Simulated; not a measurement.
`C[SiH]1CO[SiH2]1` → `COC1[SiH2][SiH2]1`  (isomerisation)

Calculated with an electronic-structure code (gas phase, PBE0-D4/def2-TZVP geometries, no zero-point term in ΔE). CCSD(T)/CBS is the MP2 limit (def2-TZVPP, def2-QZVPP) plus CCSD(T) − MP2 in def2-TZVPP, frozen cores. DFT in def2-TZVPP. B3LYP here is the variant with VWN-RPA as its local correlation; programs differ in this. Each species was taken in one conformer, which may not be the lowest.

`C[SiH]1CO[SiH2]1`:

Cartesian coordinates in Å:
```
C -0.436 1.466 -1.335
Si 0.612 0.363 -0.244
C -0.047 0.074 1.544
O -0.294 -1.351 1.529
Si 0.150 -1.901 0.011
H -0.104 1.410 -2.374
H -0.364 2.508 -1.015
H -1.485 1.165 -1.297
H 2.036 0.804 -0.290
H -0.981 0.602 1.767
H 0.669 0.312 2.336
H 1.238 -2.917 0.078
H -0.993 -2.535 -0.709
```

`COC1[SiH2][SiH2]1`:

Cartesian coordinates in Å:
```
C -0.753 1.578 -1.161
O -1.079 0.292 -0.703
C -0.341 -0.081 0.418
Si 1.534 -0.516 0.410
Si -0.177 -1.891 0.965
H -0.967 2.341 -0.401
H 0.312 1.644 -1.426
H -1.359 1.773 -2.046
H -0.542 0.545 1.303
H 2.436 0.240 1.313
H 2.126 -0.785 -0.922
H -0.671 -2.244 2.317
H -0.520 -2.895 -0.068
```

Is it downhill or uphill in electronic energy at CCSD(T)/CBS, and by how much? (Best estimate.)

Computed: Uphill: ΔE = +2.57 eV.

What do these levels give: r2SCAN-D4, PBE0-D4, PBE, B3LYP, HF/def2-QZVPP, HF/CBS(def2)? (Best estimate.)

The calculation gave: r2SCAN-D4 2.47, PBE0-D4 2.46, PBE 2.34, B3LYP 2.49, HF/def2-QZVPP 2.71, HF/CBS(def2) 2.71 eV.

Largest T1 diagnostic among the species: 0.013.

In def2-TZVPP, CCSD(T) changes the Hartree–Fock value by −0.16 eV (the triples alone add −0.04 eV) and MP2 changes it by −0.07 eV. From PBE to PBE0 (25 % exact exchange), in def2-TZVPP and without D4, ΔE moves by +0.11 eV.

Wall-clock times of runs on species here (13 atoms): PBE0-D4/def2-TZVPP single point (2 runs), 3.3 to 3.6 s each; r2SCAN-D4/def2-TZVPP single point (2 runs), 4.5 to 5.5 s each; PBE0-D4/def2-TZVP relaxation (2 runs), 23 to 33 s each; MP2/def2-QZVPP single point (2 runs), 27 to 31 s each; PBE0-D4/def2-TZVP vibrational analysis, 3 min; CCSD(T)/def2-TZVPP single point (2 runs), 3.6 to 4 min each. They ran on 4 threads of Arm Neoverse V2 or Intel Xeon 6975P-C. The hosts were shared, and the program was a development build.
